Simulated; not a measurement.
`O[SiH2]C1=NC1` + HI → `I[SiH2]C1=NC1` + H₂O  (ligand exchange at the Si–O bond)

Calculated with an electronic-structure code (gas phase, PBE0-D4/def2-TZVP geometries, no zero-point term in ΔE). CCSD(T)/CBS adds triple-zeta CCSD(T) − MP2 to the extrapolated MP2 energy (def2 sets, frozen cores). This one scheme is used for every species. Functionals use def2-TZVPP. B3LYP here is the variant with VWN-RPA as its local correlation; programs differ in this. Elements past krypton have def2 core potentials. For I outer-core shells are correlated without core-valence functions, which leaves a few kJ/mol of doubt a bond. One conformer a species, not always the lowest.

```tsv
level	ΔE (kJ/mol)	difference from CCSD(T)/CBS
PBE-D4	0.3	-3.0
r2SCAN-D4	10.3	7.0
PBE0-D4	1.0	-2.3
B3LYP-D4	12.6	9.3
ωB97X-V	13.2	9.9
ωB97M-V	12.9	9.6
PBE0	4.6	1.3
B3LYP	19.0	15.7
HF/def2-TZVPP	25.6	22.3
MP2/def2-TZVPP	4.8	1.5
SCS-MP2/def2-TZVPP	12.4	9.1
CCSD/def2-TZVPP	16.6	13.3
CCSD(T)/def2-TZVPP	13.6	10.3
HF/def2-QZVPP	26.0	22.7
SCS-MP2/def2-QZVPP	7.0	3.7
MP2/CBS(def2)	-5.5	-8.8
CCSD(T)/CBS	3.3	0
```

Largest T1 diagnostic among the species: 0.012.

The D4 term adds −6.4 kJ/mol with B3LYP and −3.6 kJ/mol with PBE0; it sums over pairs of atoms, weighted by their polarisabilities, and B3LYP, whose exchange is more repulsive, gets the larger term. In def2-TZVPP, CCSD(T) changes the Hartree–Fock value by −12.0 kJ/mol (the triples alone add −3.0 kJ/mol) and MP2 changes it by −20.8 kJ/mol.

CCSD(T)/CBS has its own doubt, a few kJ/mol and more with outer-core shells, so smaller differences from it don't rank the levels.

Wall times of runs on species here (2 to 10 atoms): B97M-V/def2-TZVPP single point (2 runs), 0.55 to 0.9 s each on 2 threads; B3LYP-D4/def2-TZVPP single point (4 runs), 0.25 to 5.5 s each on 2 to 4 threads; wB97X-V/def2-TZVPP single point (4 runs), 0.5 to 9 s each on 2 to 4 threads; CCSD(T)/def2-TZVPP single point (4 runs), 0.3 s to 3.7 min each on 2 to 4 threads. The processor was Arm Neoverse V1 (where recorded). Some hosts were shared, so the times are rough. The program was a development build.
